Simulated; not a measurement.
Gas-phase electronic energies from the program, PBE0-D4/def2-TZVP geometries. CCSD(T)/CBS is the MP2 limit (def2-TZVPP, def2-QZVPP) plus CCSD(T) − MP2 in def2-TZVPP, frozen cores. Functionals use def2-TZVPP. Scalar relativity is left out up to krypton. Each species was taken in one conformer, which may not be the lowest.

Reaction (isomerisation): `C[C](=S)[ZnH]` → `[CH3][Zn][CH]=S`

```csv
level,ΔE (kJ/mol)
r2SCAN0-D4,4.0
BHLYP-D4,2.0
revPBE,-3.4
r2SCAN,3.9
r2SCANh,3.6
MP2/def2-SVP,0.9
HF/def2-TZVPP,1.7
MP2/def2-TZVPP,-7.6
```

(1) What does CCSD(T)/CBS give? (An estimate is asked.)

Largest T1 diagnostic among the species: 0.019.

Results:

(1) The calculation gave: -7.2 kJ/mol. The listed levels differ from it by 11.2, 9.2, 3.8, 11.1, 10.8, 8.1, 8.9, -0.4 kJ/mol.

The D4 term adds +5.2 kJ/mol with B3LYP and +2.6 kJ/mol with PBE0; it sums over pairs of atoms, weighted by their polarisabilities, and B3LYP, whose exchange is more repulsive, gets the larger term. From BLYP to BHLYP (50 % exact exchange), in def2-TZVPP and without D4, ΔE moves by +4.3 kJ/mol. In def2-TZVPP, CCSD(T) changes the Hartree–Fock value by −7.6 kJ/mol (the triples alone add +0.8 kJ/mol) and MP2 by −9.3 kJ/mol.

CCSD(T)/CBS has its own doubt, a few kJ/mol, so smaller differences from it don't rank the levels.

B3LYP here is the variant with VWN-RPA as its local correlation; programs differ in this.

Wall times of runs on species here (8 atoms): PBE0-D4/def2-TZVPP single point (2 runs), 1.5 to 3.1 s each; BHLYP-D4/def2-TZVPP single point (2 runs), 1.6 to 3.2 s each; PBE0-D4/def2-TZVP relaxation (2 runs), 15 to 31 s each; PBE0-D4/def2-TZVP vibrational analysis (2 runs), 50 s to 1.7 min each. They ran on 4 threads of Arm Neoverse V1 or Intel Xeon 6975P-C. The hosts were shared, so the times are rough. The program was a development build.
